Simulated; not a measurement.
Results of a calculation; reference values are marked as such.
Species: the bromine ion Br3+. Configuration: [Ar] 3d10 4s2 4p1.75 5p0.25 (fractional occupations, a model configuration).

Code: a radial shooting solver on a logarithmic mesh with Libxc functionals. Model: Dirac Kohn-Sham, exchange-only B88, spin-unpolarised, spherical densities, finite nucleus; open shells fill j = l - 1/2 first; Fermi nuclear charge, rms radius 4.1629 fm.

Energy parts (hartree):
| part | energy |
|---|---|
| total | -2602.68901 |
| kinetic | 2670.51355 |
| electron-nucleus | -6242.91349 |
| Hartree | 1059.56471 |
| exchange | -89.85378 |

Orbitals (lengths in bohr, moments of r in powers of bohr; r(90%) holds 90 % of the orbital's charge):
| orbital | occ. | eigenvalue (hartree) | r(90%) | <1/r> |
|---|---|---|---|---|
| 1s1/2 | 2 | -490.8306 | 0.0764 | 35.66 |
| 2s1/2 | 2 | -65.11004 | 0.293 | 7.955 |
| 2p1/2 | 2 | -58.78954 | 0.266 | 7.924 |
| 2p3/2 | 4 | -57.04204 | 0.272 | 7.664 |
| 3s1/2 | 2 | -10.15875 | 0.821 | 2.607 |
| 3p1/2 | 2 | -7.96056 | 0.850 | 2.490 |
| 3p3/2 | 4 | -7.70859 | 0.866 | 2.428 |
| 3d3/2 | 4 | -3.89208 | 0.964 | 2.169 |
| 3d5/2 | 6 | -3.85192 | 0.970 | 2.152 |
| 4s1/2 | 2 | -2.00032 | 2.25 | 0.8647 |
| 4p1/2 | 1.75 | -1.49021 | 2.58 | 0.7561 |
| 4p3/2 | 0 | -1.46287 | 2.61 | 0.7429 |
| 5p1/2 | 0.25 | -0.58334 | 5.80 | 0.3254 |
| 5p3/2 | 0 | -0.57709 | 5.86 | 0.3216 |

The highest occupied level is 5p1/2 at -15.873 eV. The configuration is held as typed, so some empty levels lie below it. The density falls to 0.001 e/bohr^3 at r = 3.49 bohr. Summed over all electrons, <r^2> = 23.58 bohr^2, which gives a Langevin (diamagnetic) susceptibility term of -18.7 x 10^-6 cm^3/mol. The electron density at the nucleus is 4.44e+04 e/bohr^3.

Time and hardware: the run behind this took 0.14 s (wall time) on one thread (processor not recorded).
